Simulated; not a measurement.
Compare A (`[SiH3][CH]([SiH3])[GaH2]`) with its isomer B (`[SiH3]C[SiH2][GaH2]`).

Calculated with an electronic-structure code (gas phase, PBE0-D4/def2-TZVP geometries, no zero-point term in ΔE). CBS: MP2 limit from def2 TZ/QZ plus the TZ coupled-cluster correction, frozen cores. Functionals use def2-TZVPP. For Ga outer-core shells are correlated without core-valence functions, which leaves a few kJ/mol of doubt a bond. Scalar relativity is left out up to krypton. One conformer a species, not always the lowest.

Task: Which is lower in electronic energy at CCSD(T)/CBS, and by how much? (Estimate.)

Result: Computed: B, by 2.0 kJ/mol.

Task: Give E(B) − E(A) in kJ/mol with CCSD(T)/def2-TZVPP, r2SCAN-D4, CCSD(T)/def2-SVP, B2PLYP, HF/def2-TZVPP, MP2/def2-TZVPP, LDA (SPW92). (Estimate.)

Result: The calculation gave: CCSD(T)/def2-TZVPP -3.1, r2SCAN-D4 -13.7, CCSD(T)/def2-SVP 2.4, B2PLYP -3.5, HF/def2-TZVPP 11.9, MP2/def2-TZVPP 3.8, LDA (SPW92) -29.9. The order is the other way round with CCSD(T)/def2-SVP, HF/def2-TZVPP, MP2/def2-TZVPP.

Task: Does the order hold for the free energy at 298.15 K (harmonic terms from PBE0-D4)? (Estimate.)

Result: the program gave: No: G(B) − G(A) = +11.2 kJ/mol, for one conformer each. Modes under 60 cm⁻¹, often nearly free rotors, make the harmonic entropy too high.

Largest T1 diagnostic: 0.013.

In def2-TZVPP, CCSD(T) changes the Hartree–Fock value by −14.9 kJ/mol (the triples alone add −1.5 kJ/mol) and MP2 changes it by −8.1 kJ/mol. From PBE to PBE0 (25 % exact exchange), in def2-TZVPP and without D4, E(B) − E(A) moves by +4.6 kJ/mol.

Wall-clock times of runs on species here (13 atoms): PBE0-D4/def2-TZVPP single point (2 runs), 5.5 to 6 s each; CCSD(T)/def2-SVP single point (2 runs), 9 to 9.5 s each; PBE0-D4/def2-TZVP relaxation (2 runs), 1.9 to 2.4 min each; CCSD(T)/def2-TZVPP single point (2 runs), 5 to 5.1 min each. They ran on 4 threads of Arm Neoverse V1 or Arm Neoverse V2. The hosts were shared, and the program was a development build.
